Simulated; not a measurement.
C₄H₁₁MgN (SMILES C[CH2][Mg][N](C)C), singlet, at a GFN2-xTB geometry (such geometries of metal compounds can be far from the true shape), atoms displaced at random by about 0.03 Å a coordinate; the program with B3LYP/STO-3G, gradient.

Here is a job for the program.
Input:
```yaml
crystal:
  periodic: [false, false, false]
  atoms:
    - {symbol: Mg, position_ang: [-1.26946457, -0.31979533, 0.24494773]}
    - {symbol: C, position_ang: [-1.09988493, -0.79779808, -1.80201441]}
    - {symbol: C, position_ang: [0.18491359, -0.23989907, -2.33246342]}
    - {symbol: H, position_ang: [-1.88924702, -0.44725104, -2.38624109]}
    - {symbol: H, position_ang: [-1.04597219, -1.92960076, -1.88564675]}
    - {symbol: H, position_ang: [1.03384851, -0.57464277, -1.76432099]}
    - {symbol: H, position_ang: [0.17652399, 0.84601114, -2.28292285]}
    - {symbol: H, position_ang: [0.36452892, -0.45140832, -3.40932739]}
    - {symbol: N, position_ang: [0.22266539, 0.34390743, 1.33989749]}
    - {symbol: C, position_ang: [0.71514982, 1.66249479, 1.02607477]}
    - {symbol: C, position_ang: [1.34683618, -0.54678926, 1.55515620]}
    - {symbol: H, position_ang: [1.33659030, 2.08915936, 1.91875463]}
    - {symbol: H, position_ang: [1.45925020, 1.67100202, 0.12688663]}
    - {symbol: H, position_ang: [-0.13700095, 2.35869945, 0.82172333]}
    - {symbol: H, position_ang: [1.98994855, -0.69096130, 0.74303180]}
    - {symbol: H, position_ang: [1.93001607, -0.24673353, 2.43096616]}
    - {symbol: H, position_ang: [0.88642564, -1.51849559, 1.80003026]}
basis:
  gaussian:
    orbitals: STO-3G
hamiltonian:
  xc: b3lyp
output: {forces: true}
```

It wrote (shortened):

```
Functional definition: B3LYP
590 factors; integrals over basis functions are off by at most 2.2e-4 eV
mean field evaluation 1: about -11119.5137 eV, gradient 3.0e1 eV
mean field evaluation 2: about -11115.0066 eV, gradient 4.9e1 eV
mean field evaluation 4: about -11122.2918 eV, gradient 2.7e0 eV
mean field evaluation 8: about -11122.4198 eV, gradient 1.7e-1 eV
mean field evaluation 16: about -11122.4199 eV, gradient 4.7e-5 eV
mean field -11122.41989385 eV, -408.7413920521 hartree, gradient 4.7e-5 eV, S^2 0.000000; 0 other end points of the search recorded, 0 dependent functions left out
the calculation of the forces begins
reference -11122.42012440 eV, -408.7414005244 hartree; 27, 27 occupied and 18, 18 virtual orbitals, 590 factors
Total energy: -11122.42012440 eV, -408.7414005244 hartree
Atom 0 at    -1.269465    -0.319795     0.244948 Å, force     2.528466     0.387885    -1.233741 eV/Å
Atom 1 at    -1.099885    -0.797798    -1.802014 Å, force    -0.009301    -2.611844     3.782485 eV/Å
Atom 2 at     0.184914    -0.239899    -2.332463 Å, force     0.582124     0.990709    -1.398986 eV/Å
Atom 3 at    -1.889247    -0.447251    -2.386241 Å, force    -2.136548     0.607970    -1.518073 eV/Å
Atom 4 at    -1.045972    -1.929601    -1.885647 Å, force    -0.370085     1.171701    -0.086744 eV/Å
Atom 5 at     1.033849    -0.574643    -1.764321 Å, force     1.005722    -0.398539     0.399580 eV/Å
Atom 6 at     0.176524     0.846011    -2.282923 Å, force     0.123577     0.719627     0.167272 eV/Å
Atom 7 at     0.364529    -0.451408    -3.409327 Å, force     0.034409    -0.315967     0.295180 eV/Å
Atom 8 at     0.222665     0.343907     1.339897 Å, force    -3.346312    -0.618184    -0.608642 eV/Å
Atom 9 at     0.715150     1.662495     1.026075 Å, force     2.075983     1.702313     0.001232 eV/Å
Atom 10 at     1.346836    -0.546789     1.555156 Å, force    -2.250862    -1.076718     2.409240 eV/Å
Atom 11 at     1.336590     2.089159     1.918755 Å, force    -0.938810    -0.292900    -1.335149 eV/Å
Atom 12 at     1.459250     1.671002     0.126887 Å, force    -1.087649     0.385149     0.987460 eV/Å
Atom 13 at    -0.137001     2.358699     0.821723 Å, force     0.548141    -0.059043    -0.020461 eV/Å
Atom 14 at     1.989949    -0.690961     0.743032 Å, force     2.059511    -0.294968    -2.336182 eV/Å
Atom 15 at     1.930016    -0.246734     2.430966 Å, force     0.671842     0.168057     0.405156 eV/Å
Atom 16 at     0.886426    -1.518496     1.800030 Å, force     0.509790    -0.465249     0.090374 eV/Å
Dipole moment:    -0.862113    -0.205277     0.204228 e Å
```
